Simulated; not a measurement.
Geometry optimisation, DFT PBE-D3(BJ), scalar-relativistic, plane waves, PAW.

input.yaml

```yaml
crystal:
  lattice:
    - [5.501291, 0.0, 0.0]
    - [2.750645, 4.764258, 0.0]
    - [0.0, 0.0, 16.491785]
  atoms:
    - { symbol: Pd, position: [0.1666667, 0.1666667, 0.0606362] }
    - { symbol: Pd, position: [0.6666667, 0.1666667, 0.0606362] }
    - { symbol: Pd, position: [0.1666667, 0.6666667, 0.0606362] }
    - { symbol: Pd, position: [0.6666667, 0.6666667, 0.0606362] }
    - { symbol: Pd, position: [-0.1666667, 0.3333333, 0.1968188] }
    - { symbol: Pd, position: [0.3333333, 0.3333333, 0.1968188] }
    - { symbol: Pd, position: [-0.1666667, 0.8333333, 0.1968188] }
    - { symbol: Pd, position: [0.3333333, 0.8333333, 0.1968188] }
    - { symbol: Pd, position: [0.0, 0.0, 0.3330013] }
    - { symbol: Pd, position: [0.5, 0.0, 0.3330013] }
    - { symbol: Pd, position: [0.0, 0.5, 0.3330013] }
    - { symbol: Pd, position: [0.5, 0.5, 0.3330013] }
    - { symbol: S, position: [0.0189408, 0.4729111, 0.4833792] }
    - { symbol: H, position: [0.0397876, 0.222638, 0.4955064] }
    - { symbol: H, position: [0.2935618, 0.3715354, 0.4955064] }
basis:
  ecutwfc: 420.0
kpoints:
  mp_grid: { grid: [4, 4, 1] }
hamiltonian:
  xc: pbe
  dispersion: d3bj
  pseudopotentials: { kind: paw, paw: { folder: soft_1 } }
scf:
  occupations: { method: gaussian, width: 0.1 }
  lower_state_search: "off"
relax:
  f_tol: 0.03
  max_steps: 60
  adjacent_minimum: "off"
  constraints: [{ sites: [0, 1, 2, 3] }]
```

Command:

```bash
$ dft run input.yaml --threads 4 --pin off --max-ram 10240MiB --backend cpu --events-out ev --progress --plain --runs-dir out
```

**Question.** Where does it end, and by what steps?

**Answer.** The forces met the threshold. Limits of this set-up: coarse k mesh, thin slab, slab without dipole correction. After 13 steps the energy has fallen by 0.195 eV; H14 moved furthest, 1.09 Å. Joined: Pd9–H14 (3.00 → 1.85 Å).

| step | energy less start (eV) | largest force component (eV/Å) | accepted |
| --- | --- | --- | --- |
| 0 | 0.0000 | 1.077 | yes |
| 1 | -0.0965 | 0.503 | yes |
| 2 | -0.1353 | 0.273 | yes |
| 3 | -0.1405 | 0.049 | yes |
| 4 | -0.1417 | 0.069 | yes |
| 5 | -0.1429 | 0.040 | yes |
| 6 | -0.1442 | 0.223 | yes |
| 7 | -0.1469 | 0.106 | yes |
| 8 | -0.1550 | 0.039 | yes |
| 9 | -0.1672 | 0.086 | yes |
| 10 | -0.1758 | 0.126 | yes |
| 11 | -0.1919 | 0.140 | yes |
| 12 | -0.1941 | 0.042 | yes |
| 13 | -0.1946 | 0.015 | yes |

```xyz
15
Lattice="5.5013 0.0000 0.0000 2.7506 4.7643 0.0000 0.0000 0.0000 16.4918" Properties=species:S:1:pos:R:3
Pd 1.375 0.794 1.000
Pd 4.126 0.794 1.000
Pd 2.751 3.176 1.000
Pd 5.501 3.176 1.000
Pd -0.001 1.604 3.285
Pd 2.752 1.607 3.279
Pd 1.379 3.983 3.314
Pd 4.126 3.993 3.266
Pd 0.000 0.039 5.608
Pd 2.759 0.047 5.547
Pd 1.378 2.447 5.626
Pd 4.123 2.437 5.536
S 1.118 1.789 7.826
H 0.270 0.682 7.318
H 2.192 0.938 7.895
```

Run time: 2.7 min on 4 threads of Arm Neoverse V2 (shared host), peak memory 1.5 GiB.
